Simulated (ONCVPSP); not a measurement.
# PBE ONCV dataset for Fr (Z = 87), scalar-relativistic all-electron reference.

* Element: francium (Fr)
* Generator: ONCVPSP 4.0.1
* Type: optimised norm-conserving Vanderbilt (ONCV)
* Functional: PBE
* Relativity: scalar-relativistic
* Frozen core: [Xe] 4f14 5d10 6s2
* Valence charge: 7
* Reference configuration: 6p6 7s0.75 7p0.25
* Partial waves: 7s: rc 4.00 bohr, ncon 5, nbas 9, qcut 1.4 1/bohr, 1 projector; 6p+7p: rc 4.00 bohr, ncon 4, nbas 8, qcut 3 1/bohr, 2 projectors; d scattering state at 0.31 Ha: rc 3.85 bohr, ncon 4, nbas 8, qcut 2.6 1/bohr, 1 projector; f scattering state at 0.03 Ha: rc 3.20 bohr, ncon 3, nbas 8, qcut 4 1/bohr, 2 projectors, debl 3.9 Ha
* Local potential: polynomial inside 2.45 bohr (lpopt 4, dvloc0 0 Ha)
* Core correction: none

In the d channel the program set the typed energies aside and used 0.050 Ha.

All-electron outer shells of the reference configuration (PBE, scalar-relativistic, ld1.x):

| shell | level (eV) | outermost node (bohr) | outermost maximum (bohr) |
| --- | --- | --- | --- |
| 6s | -28.85 | 0.88 | 1.58 |
| 6p | -12.59 | 1.01 | 1.93 |
| 7s | -2.38 | 2.12 | 4.52 |
| 7p | -0.80 | 2.80 | 7.09 |

Results:

```
Cutoffs needed      : 3.1 Ha and 3.7 Ha (the cutoffs (Ha) at which the residual kinetic energy of the hardest occupied pseudo-wave falls to 1 and 0.1 mHa per electron) The cutoffs count occupied waves only; projector 2 of the f channel, the hardest unoccupied one, needs 37 Ha at the loose tolerance.
Ghost test          : ghosts flagged at negative energy: s at -21.7 eV; no localised positive-energy state flagged; a true bound ghost makes a file unfit for plane-wave use
Configuration tests : 1 of 4 tests not solved or not reliable
```

Generation and tests took about 4.3 s on one core of a shared server CPU.
